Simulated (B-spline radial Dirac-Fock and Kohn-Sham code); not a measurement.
# Compton profile of Am⁴⁷⁺

System: the Am⁴⁷⁺ ion in the configuration [Kr] 4d10 4f2.

Calculated with a B-spline atomic structure program, using the impulse approximation on configuration-average Dirac-Fock orbitals. pz is in atomic units of momentum; subshell profiles are per electron, for a selection of subshells; open shells are spread over both j values by their weights.

```csv
pz,J total,J 4s1/2,J 4d3/2,J 4f5/2,J 4f7/2
0,1.879,0.0996,0.0497,0.0376,0.0380
0.6,1.874,0.0976,0.0497,0.0376,0.0380
0.8,1.870,0.0961,0.0497,0.0376,0.0380
1,1.866,0.0941,0.0497,0.0376,0.0380
1.2,1.860,0.0918,0.0497,0.0376,0.0380
1.4,1.853,0.0892,0.0497,0.0376,0.0380
1.6,1.845,0.0862,0.0497,0.0376,0.0380
1.8,1.836,0.0830,0.0497,0.0376,0.0380
2,1.825,0.0796,0.0497,0.0376,0.0380
2.5,1.794,0.0702,0.0496,0.0376,0.0380
3,1.756,0.0604,0.0495,0.0376,0.0380
4,1.657,0.0417,0.0486,0.0375,0.0379
5,1.530,0.0272,0.0464,0.0373,0.0377
7,1.230,0.0138,0.0369,0.0354,0.0356
10,0.8251,0.0121,0.0176,0.0274,0.0274
15,0.4712,0.00524,0.00341,0.0114,0.0111
20,0.3004,0.00150,0.00262,0.00358,0.00341
30,0.1311,0.00106,0.00138,0.000328,0.000300
40,0.06407,0.000339,0.000422,3.82e-05,3.32e-05
60,0.02118,4.18e-05,3.95e-05,1.14e-06,< 1e-6
100,0.005108,2.83e-05,1.05e-06,< 1e-6,< 1e-6
```

J(0) = 1.879. The 4d5/2 subshell gives the largest part, 16 %.

Mean momentum ⟨p⟩ by subshell (a.u.): 1s1/2 119, 2s1/2 42.1, 2p1/2 54.4, 2p3/2 42.9, 3s1/2 20.9, 3p1/2 24.9, 3p3/2 21.5, 3d3/2 25.7, 3d5/2 24.7, 4s1/2 12.1, 4p1/2 13.6, 4p3/2 12.4, 4d3/2 14.0, 4d5/2 13.6, 4f5/2 15.2, 4f7/2 15.0.
